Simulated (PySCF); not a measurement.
All values below come from ωB97X-D3(BJ)/def2-TZVP // PBE0-D3(BJ)/def2-SVP (PySCF). Gas-phase values, no solvent. One relaxed conformer stands for a flexible species; it need not be the lowest. Delta-SCF ions had no search for a lower state. Excitations are Tamm–Dancoff values on a coarser integration grid. The basis has no diffuse functions, so Rydberg states are missing or too high.

Reference species (SMILES): `c1c2cc(c(cc2sc1)C#C)B` (neutral, multiplicity 1).

| Quantity | Result |
|---|---|
| vertical ionisation energy (Delta-SCF) | 8.24 eV |
| HOMO | -8.53 eV |
| T1 excitation (TDA) | 3.20 eV |
| LUMO | -0.20 eV |

Changed species: `Bc1c(C#C)sc2ccccc12`.

### Question
What does the change do to the vertical ionisation energy (Delta-SCF), HOMO, T1 excitation (TDA) and LUMO?

### Answer
the vertical ionisation energy (Delta-SCF) increases by 0.08 eV, to 8.32 eV; the HOMO drops by 0.12 eV, to -8.65 eV; the T1 excitation (TDA) falls by 0.49 eV, to 2.71 eV; the LUMO decreases by 0.31 eV, to -0.51 eV.
